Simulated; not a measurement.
# Which is lower?

Two isomers of C₂H₂FSi (charge -1), closed shell, relaxed at PBE0-D4/def2-TZVPD (vibrations not checked).

A:

C1  (0.350, -0.205, 0.054)
Si2  (-0.388, 1.464, -0.460)
C3  (0.966, -1.207, 0.349)
F4  (1.643, -2.272, 0.661)
H5  (-1.317, 1.611, 0.755)
H6  (-1.479, 0.883, -1.373)
(Å)

B:

C1  (-0.398, 0.369, 0.068)
Si2  (0.264, -0.525, 1.626)
C3  (0.776, -0.452, -0.040)
F4  (-1.624, -0.131, -0.599)
H5  (-0.431, 1.437, -0.169)
H6  (1.413, -0.698, -0.886)
(Å)

Computed with an electronic-structure code (basis: def2-TZVPPD); correlated methods freeze the cores. B3LYP uses VWN-RPA correlation.

(1) Which structure is lower at CCSD(T), and by how much? (To be estimated.)

No T1 diagnostic of these runs exceeds 0.017. The restricted Hartree–Fock reference is unstable towards an unrestricted one at one or more of these structures.

Answers

(1) By the calculation: B, by 18.54 kcal/mol (electronic energy, against the other). By their contacts, A is C₂H₂FSi ([F][C][C][SiH2]), total charge -1 and B is C₂H₂FSi ([F][CH]1[CH][Si]1), total charge -1.

All methods give the same order:

```tsv
method	E(B) − E(A) (kcal/mol)
PBE-D4	-23.22
r2SCAN-D4	-21.88
PBE0-D4	-21.86
B3LYP-D4	-17.61
wB97M-V	-19.76
HF	-5.30
MP2	-22.25
CCSD	-16.13
CCSD(T)	-18.54
```

Labels in which every atom is bracketed show which atoms are joined, not bond orders.

Timing: 12 timed runs behind this (inputs of 6 atoms) needed 1.9 to 59 s of wall time each (median 3.7 s), on 2 threads of Arm Neoverse V2 or Intel Xeon Platinum 8259CL. Of these: PBE-D4/def2-TZVPPD (2 runs), 1.9 to 2.7 s each; CCSD(T)/def2-TZVPPD (2 runs), 44 to 59 s each. This isn't a like-for-like benchmark. The hosts were shared, and the program was a development build.
